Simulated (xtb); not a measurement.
xtb input:

```bash
xtb mol.xyz --gfn 1 --sp --chrg 0 --uhf 0
```
mol.xyz:
```
4

V      0.29388572    -0.06698477     0.35608021
O      1.67436778    -0.66736525    -0.12726639
O     -0.34353962    -0.97865716     1.47962538
Cl    -1.02388217     0.86522524    -1.11815981
```

Predict the final energy.

-14.95542 Eh (GFN1-xTB).
